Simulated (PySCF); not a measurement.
PySCF input for Al(F)(OH)2(OH2) (AlFH4O3), SMILES O.[OH][Al]([OH])[F] (of its parts, which are bonded in the computed structure), neutral, multiplicity 1, B3LYP-D3(BJ)/def2-SVP. Geometry: B3LYP-D3(BJ)/def2-SVP. The structure was generated by enumeration; whether it is a known compound was not checked. One conformer was computed; it need not be the lowest.

```python
import numpy as np
from pyscf import gto, scf, dft, df
from pyscf.hessian import thermo

mol = gto.M(
    atom='''
    Al    0.19624860   -0.12422362   -0.12830889
    F     1.28340188    1.11976777    0.19956008
    O     0.67026616   -1.72652174    0.21909288
    H     1.45231097   -1.94873128    0.73037309
    O    -0.95711958    0.12943088   -1.38963929
    H    -0.99531411   -0.35740450   -2.21569690
    O    -1.18664886    0.55955689    1.10895838
    H    -1.86592495    0.71156210    0.41985428
    H    -0.90490232    1.43184255    1.43014865
    ''',
    basis='def2-SVP',
    charge=0,
    spin=0,
    max_memory=1600,
    verbose=3,
)
mf = dft.RKS(mol, xc='b3lyp').density_fit(auxbasis='def2-universal-jkfit')
mf.disp = 'd3bj'
mf.grids.level = 3
mf.conv_tol = 1e-11
mf.max_cycle = 100
mf.kernel()

# [left out here: the lines that compute and print the analytic Hessian (its translational invariance restored by hand, since the grid's response is missing), thermochemistry and intensities]
```

Program output:

```
converged SCF energy = -570.268179310876

WARN: DFTD3 does not support analytical Hessian, using finite difference


WARN: Mole.unit (angstrom) is changed to Bohr

Mode                                 0                   1                   2
Irrep
Freq [cm^-1]                      123.6190            158.2090            200.9536
Reduced mass [au]                   3.9336              6.1910              1.8251
Force const [Dyne/A]                0.0354              0.0913              0.0434
Char temp [K]                     177.8602            227.6275            289.1275
Normal mode                   x     y     z       x     y     z       x     y     z
       0  Al                 0.03  0.02  0.03    0.00 -0.02  0.03    0.04  0.03  0.03
       1   F                 0.10 -0.02 -0.07    0.01 -0.03  0.06    0.01  0.06 -0.00
       2   O                -0.01  0.01  0.03    0.08 -0.02 -0.10   -0.09 -0.02 -0.08
       3   H                 0.03 -0.00 -0.04    0.06 -0.01 -0.07   -0.22 -0.20  0.05
       4   O                -0.04  0.04  0.08   -0.06 -0.05  0.07    0.04 -0.05  0.00
       5   H                -0.05  0.14  0.02   -0.08 -0.04  0.06   -0.20 -0.51  0.28
       6   O                -0.10 -0.07 -0.06   -0.03  0.12 -0.07   -0.00 -0.01  0.02
       7   H                 0.04 -0.16 -0.23    0.07  0.07 -0.19    0.01 -0.15 -0.04
       8   H                -0.32 -0.04  0.05   -0.01  0.14 -0.15   -0.15  0.05 -0.02
Mode                                 3                   4                   5
Irrep
Freq [cm^-1]                      235.7467            253.9922            286.9145
Reduced mass [au]                   2.2247              1.8307              1.3695
Force const [Dyne/A]                0.0728              0.0696              0.0664
Char temp [K]                     339.1870            365.4382            412.8061
Normal mode                   x     y     z       x     y     z       x     y     z
       0  Al                 0.04 -0.05  0.02   -0.00 -0.05  0.03   -0.01 -0.02 -0.04
       1   F                -0.08  0.08 -0.05   -0.06  0.01 -0.04   -0.00 -0.04  0.01
       2   O                -0.01 -0.07 -0.01    0.03 -0.04  0.04    0.07  0.02  0.01
       3   H                -0.25 -0.17  0.29    0.31 -0.04 -0.40   -0.28  0.15  0.62
       4   O                 0.02  0.05  0.06    0.06  0.10 -0.01   -0.02  0.08 -0.01
       5   H                 0.10  0.37 -0.13   -0.29 -0.24  0.21   -0.38 -0.22  0.18
       6   O                 0.02  0.00 -0.02   -0.02  0.02 -0.01   -0.01 -0.01 -0.00
       7   H                 0.10 -0.05 -0.13    0.12  0.16 -0.13    0.06  0.03 -0.06
       8   H                 0.08  0.05 -0.20    0.08 -0.05  0.07    0.01 -0.03  0.03
Mode                                 6                   7                   8
Irrep
Freq [cm^-1]                      294.2313            353.3086            452.6227
Reduced mass [au]                   5.1630              1.1106              8.8284
Force const [Dyne/A]                0.2633              0.0817              1.0656
Char temp [K]                     423.3333            508.3325            651.2234
Normal mode                   x     y     z       x     y     z       x     y     z
       0  Al                -0.05 -0.01  0.06   -0.00 -0.01 -0.01    0.08 -0.02 -0.09
       1   F                 0.02 -0.03 -0.09   -0.00 -0.03  0.01    0.00  0.02  0.01
       2   O                 0.06 -0.01 -0.07    0.01 -0.00  0.02   -0.00 -0.04  0.02
       3   H                -0.08  0.02  0.16    0.11  0.08 -0.10    0.03 -0.06 -0.04
       4   O                 0.08  0.01 -0.03    0.00  0.05 -0.02   -0.01 -0.01  0.01
       5   H                 0.25  0.01 -0.04   -0.05 -0.04  0.04   -0.09  0.09 -0.04
       6   O                -0.08  0.04  0.08    0.01  0.01  0.04   -0.12  0.06  0.10
       7   H                -0.12  0.03  0.13   -0.18 -0.56  0.10   -0.08  0.09  0.08
       8   H                -0.10  0.05  0.08   -0.13  0.30 -0.63   -0.10  0.06  0.09
Mode                                 9                  10                  11
Irrep
Freq [cm^-1]                      581.9825            613.2497            636.5829
Reduced mass [au]                   1.3849              1.3451              1.4470
Force const [Dyne/A]                0.2764              0.2980              0.3455
Char temp [K]                     837.3432            882.3298            915.9010
Normal mode                   x     y     z       x     y     z       x     y     z
       0  Al                 0.01  0.00  0.00   -0.02  0.02  0.01   -0.01  0.01 -0.00
       1   F                -0.01  0.03  0.00    0.03  0.01 -0.00   -0.05 -0.04 -0.00
       2   O                -0.03 -0.11 -0.01   -0.04  0.00 -0.03   -0.00  0.04 -0.01
       3   H                 0.16  0.70  0.09    0.07  0.45  0.01   -0.01 -0.07 -0.05
       4   O                -0.01  0.01  0.01    0.06 -0.06  0.01    0.08 -0.04  0.02
       5   H                 0.11 -0.04  0.03   -0.36  0.19 -0.10   -0.51  0.33 -0.16
       6   O                 0.04  0.02 -0.03   -0.04 -0.04  0.05    0.05  0.03 -0.01
       7   H                -0.08 -0.07  0.08    0.23  0.11 -0.22   -0.01 -0.16  0.01
       8   H                -0.29  0.02  0.24    0.38 -0.03 -0.30   -0.41  0.07  0.26
Mode                                12                  13                  14
Irrep
Freq [cm^-1]                      689.6866            734.0826            904.6603
Reduced mass [au]                   3.2484              1.4443              7.8597
Force const [Dyne/A]                0.9104              0.4586              3.7899
Char temp [K]                     992.3055           1056.1814           1301.6047
Normal mode                   x     y     z       x     y     z       x     y     z
       0  Al                -0.04 -0.01  0.04   -0.01  0.00 -0.02   -0.08 -0.10 -0.05
       1   F                 0.08  0.09  0.02    0.02  0.01 -0.01    0.07  0.09  0.02
       2   O                 0.04 -0.09  0.02   -0.00 -0.00 -0.01   -0.01  0.06 -0.01
       3   H                 0.01 -0.22  0.01   -0.01  0.01  0.01   -0.02  0.01 -0.02
       4   O                -0.05 -0.00 -0.10    0.06 -0.00  0.09    0.05  0.00  0.06
       5   H                -0.37  0.16 -0.18   -0.17  0.02  0.09    0.12 -0.04  0.08
       6   O                 0.00  0.00 -0.00   -0.03 -0.01 -0.08    0.01  0.01  0.01
       7   H                -0.11 -0.01  0.10   -0.54  0.12  0.50    0.11 -0.07 -0.11
       8   H                -0.02  0.00  0.03    0.24 -0.10 -0.08   -0.16  0.04  0.06
Mode                                15                  16                  17
Irrep
Freq [cm^-1]                      926.8535           1588.5603           3650.2377
Reduced mass [au]                   6.4706              1.0789              1.0533
Force const [Dyne/A]                3.2750              1.6041              8.2690
Char temp [K]                    1333.5359           2285.5845           5251.8794
Normal mode                   x     y     z       x     y     z       x     y     z
       0  Al                -0.07  0.10 -0.06    0.00  0.00  0.00    0.00 -0.00 -0.00
       1   F                -0.00 -0.01  0.00    0.00 -0.00  0.00   -0.00 -0.00  0.00
       2   O                 0.05 -0.12  0.04    0.00 -0.00 -0.00    0.00  0.00  0.00
       3   H                 0.03 -0.22  0.02    0.00 -0.00 -0.00   -0.00  0.00 -0.00
       4   O                 0.05 -0.01  0.06   -0.00 -0.00  0.00    0.00  0.00  0.00
       5   H                 0.09 -0.02  0.07   -0.01 -0.01  0.00    0.00 -0.01 -0.01
       6   O                 0.01 -0.01  0.01    0.03 -0.06  0.01    0.03 -0.02  0.03
       7   H                 0.15 -0.03 -0.15    0.05  0.68  0.14   -0.67  0.14 -0.63
       8   H                -0.02  0.02 -0.04   -0.47  0.27 -0.37    0.09  0.25  0.11
Mode                                18                  19                  20
Irrep
Freq [cm^-1]                     3807.4157           3931.5033           3943.4013
Reduced mass [au]                   1.0743              1.0678              1.0680
Force const [Dyne/A]                9.1753              9.7245              9.7847
Char temp [K]                    5478.0234           5656.5579           5673.6765
Normal mode                   x     y     z       x     y     z       x     y     z
       0  Al                 0.00 -0.00  0.00    0.00  0.00  0.00    0.00 -0.00  0.00
       1   F                -0.00 -0.00 -0.00    0.00  0.00 -0.00    0.00  0.00  0.00
       2   O                 0.00  0.00  0.00    0.05 -0.02  0.03    0.00 -0.00  0.00
       3   H                -0.00  0.00 -0.00   -0.78  0.24 -0.51   -0.02  0.01 -0.02
       4   O                -0.00 -0.00 -0.00    0.00  0.00  0.00   -0.00 -0.03 -0.05
       5   H                -0.00  0.00  0.01   -0.00 -0.01 -0.03    0.05  0.48  0.84
       6   O                -0.03 -0.05 -0.03   -0.00  0.00  0.00    0.00  0.00  0.00
       7   H                 0.19 -0.06  0.18    0.00 -0.00  0.00   -0.01  0.00 -0.01
       8   H                 0.27  0.82  0.32   -0.00 -0.00 -0.00   -0.00 -0.00 -0.00
temperature 298.1500 [K]
pressure 101325.00 [Pa]
Rotational constants [GHz] 3.75831 3.41795 2.90966
Symmetry number 1
Zero-point energy (ZPE) 0.05551 [Eh]   145751.895 [J/mol]
                           tot       elec      trans        rot        vib
Entropy [J/mol/K]       353.664      0.000    165.929    111.109     76.626
Cv [J/mol/K]            113.503      0.000     12.472     12.472     88.560
Cp [J/mol/K]            121.818      0.000     20.786     12.472     88.560
Internal energy [J/mol]                      3718.434   3718.434 159235.368
Internal energy [Eh]   -570.20470  -570.26818
Enthalpy [J/mol]                             6197.391   3718.434 159235.368
Enthalpy [Eh]          -570.20375
Gibbs free energy [J/mol]                  -43274.416 -29408.613 136389.323
Gibbs free energy [Eh] -570.24391
static polarisability / bohr^3: [[27.923 -2.331  2.197]
 [-2.329 28.511  1.303]
 [ 2.196  1.303 28.138]]
largest difference of analytic and finite-field dipole derivatives / e: 0.0007053385167707926
mode   freq/cm-1   IR/(km/mol)   Raman/(A^4/amu)   depolarisation
   1      123.62         3.359             0.166            0.717
   2      158.21         9.440             0.380            0.717
   3      200.95        85.220             1.800            0.736
   4      235.75        25.018             1.429            0.748
   5      253.99        50.090             0.938            0.734
   6      286.91        88.488             0.740            0.750
   7      294.23       119.741             0.353            0.709
   8      353.31        95.084             1.689            0.741
   9      452.62        86.220             0.715            0.065
  10      581.98       138.693             1.621            0.278
  11      613.25       176.427             1.538            0.750
  12      636.58       168.449             2.317            0.211
  13      689.69       105.175             4.469            0.069
  14      734.08       122.632             4.004            0.659
  15      904.66       169.763             1.039            0.215
  16      926.85       165.785             1.088            0.737
  17     1588.56        93.665             4.343            0.736
  18     3650.24       122.644            48.819            0.070
  19     3807.42       168.117            34.200            0.393
  20     3931.50        67.825           101.299            0.281
  21     3943.40        70.231           101.337            0.252
max |gradient| / (hartree/bohr): 0.00016995816974785195
APT charges: [ 1.7838 -0.6748 -0.8668  0.2883 -0.9045  0.2968 -0.6468  0.384   0.3398]
```

The run converged.
